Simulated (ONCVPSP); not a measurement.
**Plane-wave convergence, ONCV potential for In (Z = 49)**

indium (In), optimised norm-conserving Vanderbilt (ONCV), made with ONCVPSP 4.0.1 (LDA (Perdew-Wang 92), scalar-relativistic). Core [Ar] 3d10, reference 4s2 4p6 4d10 5s1.5 5p1.5. Waves: 4s+5s: rc 1.20 bohr, ncon 4, nbas 7, qcut 10.2 1/bohr, 2 projectors; 4p+5p: rc 1.75 bohr, ncon 3, nbas 6, qcut 8.1 1/bohr, 3 projectors, debl 0.5 Ha; 4d: rc 1.75 bohr, ncon 3, nbas 8, qcut 9.1 1/bohr, 1 projector. Local part: polynomial inside 1.20 bohr (lpopt 5, dvloc0 6 Ha). Core correction: polynomial model core, fcfact 0.55.

Q: For each optimised wave give the share of its norm inside rc, the residual kinetic energy above qcut (Ha) and the cutoffs (Ha) for errors of 10, 1, 0.1 and 0.01 mHa per electron.

A:

```json
{"wave": "4s", "norm inside rc": "0.886", "residual KE": "8.6e-06", "10 mHa": "32.9", "1 mHa": "40.8", "0.1 mHa": "46.2", "0.01 mHa": "52.8"}
{"wave": "5s", "norm inside rc": "0.044", "residual KE": "5.8e-06", "10 mHa": "27.2", "1 mHa": "37.0", "0.1 mHa": "44.6", "0.01 mHa": "50.7"}
{"wave": "4p", "norm inside rc": "0.980", "residual KE": "2.5e-07", "10 mHa": "17.6", "1 mHa": "22.0", "0.1 mHa": "25.6", "0.01 mHa": "28.6"}
{"wave": "5p", "norm inside rc": "0.058", "residual KE": "2.2e-08", "10 mHa": "12.5", "1 mHa": "17.8", "0.1 mHa": "22.2", "0.01 mHa": "25.9"}
{"wave": "p projector 3", "norm inside rc": "0.063", "residual KE": "2.8e-08", "10 mHa": "12.9", "1 mHa": "18.1", "0.1 mHa": "22.4", "0.01 mHa": "26.0"}
{"wave": "4d", "norm inside rc": "0.872", "residual KE": "3.3e-07", "10 mHa": "24.3", "1 mHa": "29.5", "0.1 mHa": "33.6", "0.01 mHa": "37.0"}
```

The occupied waves need 41 Ha and 46 Ha for 1 and 0.1 mHa.

Timing: the ONCVPSP run behind this took 4.3 s of wall time on one thread (processor not recorded).
